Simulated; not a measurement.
The numbers below are computed, except where a source is named.
Ds, 110 electrons, occupied as [Rn] 5f14 6d9 7s1 (a chosen configuration; the ground configuration is not known).

Level of theory: scalar-relativistic Kohn-Sham, RPBE, spin-polarised, spherical densities, point nucleus; open shells are filled with parallel spins first (spin-orbit coupling, left out, can overturn this in heavy ions) (a radial shooting solver on a logarithmic mesh with Libxc functionals).

Energy parts (eV):
| part | energy |
|---|---|
| total | -1219152.66 |
| kinetic | 1615011.47 |
| electron-nucleus | -3252383.15 |
| Hartree | 436244.61 |
| exchange-correlation | -18025.59 |

Orbitals (lengths in bohr, moments of r in powers of bohr; <r^-3> diverges for s and p1/2):
1s up: occ. 1; eigenvalue (eV) -184239.3; <r> 0.01007
1s down: occ. 1; eigenvalue (eV) -184239.3; <r> 0.01007
2s up: occ. 1; eigenvalue (eV) -37177.19; <r> 0.04236
2s down: occ. 1; eigenvalue (eV) -37177.16; <r> 0.04236
2p up: occ. 3; eigenvalue (eV) -28080.18; <r^-3> 106700; <r> 0.04256
2p down: occ. 3; eigenvalue (eV) -28080.14; <r^-3> 106700; <r> 0.04256
3s up: occ. 1; eigenvalue (eV) -9900.686; <r> 0.1106
3s down: occ. 1; eigenvalue (eV) -9900.668; <r> 0.1106
3p up: occ. 3; eigenvalue (eV) -7472.524; <r^-3> 27870; <r> 0.1202
3p down: occ. 3; eigenvalue (eV) -7472.506; <r^-3> 27870; <r> 0.1202
3d up: occ. 5; eigenvalue (eV) -5983.798; <r^-3> 2504; <r> 0.1107
3d down: occ. 5; eigenvalue (eV) -5983.771; <r^-3> 2504; <r> 0.1107
4s up: occ. 1; eigenvalue (eV) -2792.041; <r> 0.2361
4s down: occ. 1; eigenvalue (eV) -2792.008; <r> 0.2361
4p up: occ. 3; eigenvalue (eV) -2008.060; <r^-3> 8022; <r> 0.2647
4p down: occ. 3; eigenvalue (eV) -2008.028; <r^-3> 8022; <r> 0.2647
4d up: occ. 5; eigenvalue (eV) -1441.221; <r^-3> 677.8; <r> 0.2734
4d down: occ. 5; eigenvalue (eV) -1441.184; <r^-3> 677.8; <r> 0.2734
4f up: occ. 7; eigenvalue (eV) -906.8257; <r^-3> 158.9; <r> 0.2601
4f down: occ. 7; eigenvalue (eV) -906.7902; <r^-3> 158.9; <r> 0.2601
5s up: occ. 1; eigenvalue (eV) -705.2521; <r> 0.4682
5s down: occ. 1; eigenvalue (eV) -705.1805; <r> 0.4682
5p up: occ. 3; eigenvalue (eV) -446.9039; <r^-3> 2251; <r> 0.5420
5p down: occ. 3; eigenvalue (eV) -446.8388; <r^-3> 2251; <r> 0.5420
5d up: occ. 5; eigenvalue (eV) -242.6897; <r^-3> 166.5; <r> 0.6138
5d down: occ. 5; eigenvalue (eV) -242.6205; <r^-3> 166.5; <r> 0.6137
5f up: occ. 7; eigenvalue (eV) -55.5494; <r^-3> 27.19; <r> 0.7525
5f down: occ. 7; eigenvalue (eV) -55.4259; <r^-3> 27.23; <r> 0.7516
6s up: occ. 1; eigenvalue (eV) -119.3519; <r> 0.9711
6s down: occ. 1; eigenvalue (eV) -119.1219; <r> 0.9700
6p up: occ. 3; eigenvalue (eV) -52.7387; <r^-3> 418.1; <r> 1.232
6p down: occ. 3; eigenvalue (eV) -52.2499; <r^-3> 421.7; <r> 1.228
6d up: occ. 5; eigenvalue (eV) -6.0274; <r^-3> 14.75; <r> 1.943
6d down: occ. 4; eigenvalue (eV) -5.0723; <r^-3> 15.06; <r> 1.945
7s up: occ. 1; eigenvalue (eV) -8.4912; <r> 2.616
7s down: occ. 0; eigenvalue (eV) -7.3923; <r> 2.667

The highest occupied level is 6d down at -5.072 eV. The configuration is held as typed, so some empty levels lie below it. Summed over all electrons, <r^2> = 79.49 bohr^2, which gives a Langevin (diamagnetic) susceptibility term of -63 x 10^-6 cm^3/mol. The density falls to 0.001 e/bohr^3 at r = 4.43 bohr.

Run time: the calculation behind this took 5.5 s of wall time on one thread (processor not recorded).
